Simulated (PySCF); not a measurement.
Species: C5H2ClF3.
Atom-mapped SMILES: `[F:1][C:2]([F:3])([F:4])/[CH:5]=[C:6]1[CH:7]=[C:8]/1[Cl:9]` (hydrogens: H10 on C5; H11 on C7)

Classical normal-mode samples about a GFN2-xTB optimised structure (straight steps along the modes, very soft modes damped), each followed by TDDFT CAM-B3LYP/def2-SVPD, vertical, gas phase, core orbitals frozen in the response (PySCF 2.14.0, density-fitted response routines).

Bond lengths (Å) and angles (°) of the samples:

```json
{"sample": "1", "T (K)": "300", "GFN2-xTB energy above its optimum (eV)": "0.36", "F1–C2": "1.327", "C2–F3": "1.404", "C2–F4": "1.334", "C2–C5": "1.535", "C5=C6": "1.337", "C6–C7": "1.419", "C7=C8": "1.332", "C8–Cl9": "1.711", "C6–C8": "1.485", "C5–H10": "1.144", "C7–H11": "1.084", "F1–C2–F3": "106.5", "F1–C2–C5": "112.9", "F3–C2–F4": "104.0", "F3–C2–C5": "109.7"}
{"sample": "2", "T (K)": "300", "GFN2-xTB energy above its optimum (eV)": "0.29", "F1–C2": "1.394", "C2–F3": "1.369", "C2–F4": "1.327", "C2–C5": "1.488", "C5=C6": "1.328", "C6–C7": "1.427", "C7=C8": "1.332", "C8–Cl9": "1.623", "C6–C8": "1.468", "C5–H10": "1.042", "C7–H11": "1.080", "F1–C2–F3": "104.9", "F1–C2–C5": "109.7", "F3–C2–F4": "105.1", "F3–C2–C5": "113.5"}
{"sample": "3", "T (K)": "600", "GFN2-xTB energy above its optimum (eV)": "0.47", "F1–C2": "1.402", "C2–F3": "1.348", "C2–F4": "1.352", "C2–C5": "1.504", "C5=C6": "1.365", "C6–C7": "1.507", "C7=C8": "1.337", "C8–Cl9": "1.624", "C6–C8": "1.444", "C5–H10": "1.039", "C7–H11": "1.071", "F1–C2–F3": "104.0", "F1–C2–C5": "112.0", "F3–C2–F4": "105.4", "F3–C2–C5": "118.5"}
```

Task: How do the ground-state energy, the excitations and the dipole respond?

Result: 
| sample | E0 above the lowest sample (eV) | S1 (eV) | f(S1) | strongest of the 5 singlets computed (eV) | its f | T1, Tamm–Dancoff (eV) | HOMO–LUMO gap (eV) | dipole (D) |
| --- | --- | --- | --- | --- | --- | --- | --- | --- |
| 1 | 0.00 | 4.86 | 0.038 | 6.47 | 0.201 | 3.63 | 8.04 | 4.63 |
| 2 | 0.10 | 4.63 | 0.036 | 6.71 | 0.354 | 3.40 | 7.78 | 5.04 |
| 3 | 0.26 | 4.90 | 0.039 | 6.68 | 0.483 | 3.53 | 7.99 | 4.91 |

S1, the lowest singlet of each sample whatever its character, runs from 4.63 to 4.90 eV. So few samples give neither a band width nor a mean shift. For 27 harmonic modes the classical mean potential energy is (3N − 6)kT/2 = 0.35 eV at 300 K; single samples scatter, and straight steps along bends and torsions also stretch bonds, which costs more than the harmonic energy.

Cost: 3 timed runs behind this (TDDFT CAM-B3LYP/def2-SVPD; inputs of 11 atoms) took 50 to 64 s of wall time each, on one thread of Arm Neoverse N1 (where recorded). Some hosts were shared with other jobs, which can slow a run.
